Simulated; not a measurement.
The aim was a calculation of C3H9N, charge +1, doublet, at a GFN2-xTB geometry (a state made from the parent by changing its charge; the spin is typed, not shown lowest) with MP2/STO-3G run with an electronic-structure code.

The input:
Input:
```yaml
crystal:
  periodic: [false, false, false]
  atoms:
    - {symbol: C, position_ang: [-0.35994749, 1.33972464, 0.25749879]}
    - {symbol: N, position_ang: [-0.00000000, 0.00000000, -0.00000000]}
    - {symbol: C, position_ang: [1.30503589, -0.44877053, 0.29362609]}
    - {symbol: C, position_ang: [-0.94508840, -0.89095411, -0.55112489]}
    - {symbol: H, position_ang: [0.29490710, 2.03132563, -0.28835847]}
    - {symbol: H, position_ang: [-0.22048513, 1.58398674, 1.31862692]}
    - {symbol: H, position_ang: [-1.39421123, 1.53282426, -0.02045677]}
    - {symbol: H, position_ang: [1.79431965, -0.84151593, -0.60718414]}
    - {symbol: H, position_ang: [1.27892742, -1.28885482, 0.99980125]}
    - {symbol: H, position_ang: [1.91441449, 0.35017434, 0.71146941]}
    - {symbol: H, position_ang: [-1.31613840, -0.51880136, -1.51493547]}
    - {symbol: H, position_ang: [-0.52020326, -1.88299860, -0.69101265]}
    - {symbol: H, position_ang: [-1.83153063, -0.96614026, 0.09204992]}
basis:
  gaussian:
    orbitals: STO-3G
total_charge: 1
magnetization: {spin_polarized: true, initial_magnetization: 1}
correlation: {method: mp2, frozen_orbitals: {"C": 0}}
```

It wrote (shortened):

```
Functional definition: HF
Error: "frozen_orbitals" has no count for N
```

What went wrong, and how is it mended?

frozen_orbitals names only one element. The program stops before any SCF cycle: `Error: "frozen_orbitals" has no count for N`. Mend: name every element, or drop it.
```diff
 magnetization: {spin_polarized: true, initial_magnetization: 1}
-correlation: {method: mp2, frozen_orbitals: {"C": 0}}
+correlation: {method: mp2}
```
The mended run converges to -171.19328 Eh.
